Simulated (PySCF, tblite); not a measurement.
Isomers of C5H13PS. All values are computed: GFN2-xTB (tblite) harmonic vibrations without scaling, gas phase. This tight-binding method is rough: wavenumbers can miss measured ones by several per cent, in bad cases by 10 to 20. Modes of hydrogen on phosphorus can be 10 to 20 % off. One conformer each.

Electronic energies: PBE0/pcSseg-1 single points on the GFN2-xTB geometries (PySCF, gas phase).

```tsv
SMILES	electronic energy, lowest = 0 (kcal/mol)
CCCP(C)(C)=S	0.0
C=P(C)(C)CSC	63.0
CC(C)C[P@@H](C)=S	9.2
CSCPC(C)C	34.5
```

Q: How do GFN2-xTB zero-point energies change the relative energies?

A: 
```
           SMILES  ZPE (kcal/mol)  of it from modes above 1550 cm⁻¹  electronic (kcal/mol)  with ZPE, lowest = 0 (kcal/mol)  lowest mode (cm⁻¹)  rings
     CCCP(C)(C)=S           105.6                              55.7                    0.0                              0.0                  56      0
CC(C)C[P@@H](C)=S           105.6                              54.5                    9.2                              9.2                  68      0
        CSCPC(C)C           104.5                              54.7                   34.5                             33.4                  31      0
     C=P(C)(C)CSC           101.5                              55.6                   63.0                             58.9                  31      0
```

The zero-point energies span 4.1 kcal/mol, from `C=P(C)(C)CSC` to `CCCP(C)(C)=S`. The order is unchanged.

Q: And how do the electronic energies of GFN2-xTB itself compare?

A: `CCCP(C)(C)=S` 1.4; `CC(C)C[P@@H](C)=S` 0.0; `CSCPC(C)C` 34.2; `C=P(C)(C)CSC` 67.2 kcal/mol, lowest = 0. Against the energies above, taken from the same isomer `CCCP(C)(C)=S`, the largest difference is 10.6 kcal/mol.

Q: What do entropy and thermal enthalpy add at 298.15 K and 1 bar (rigid rotor, harmonic oscillator, one conformer each)?

A: 
```csv
SMILES,point group,symmetry number,S (cal/(mol K)),H − H(0) (kcal/mol),ZPE + H − H(0) − TS (kcal/mol)
CCCP(C)(C)=S,C1,1,102.7,7.51,82.5
CC(C)C[P@@H](C)=S,C1,1,98.8,7.06,83.2
CSCPC(C)C,C1,1,105.4,7.53,80.6
C=P(C)(C)CSC,Cs,1,106.8,8.04,77.7
```

Wall times with 20 atoms in the input, where recorded: PBE0/pcSseg-1 NMR shielding in PySCF (4 runs), 28 s to 2 min each. They ran on one thread of AMD EPYC 7R43 or Arm Neoverse V1 (where recorded). Some hosts were shared with other jobs, which can slow a run.
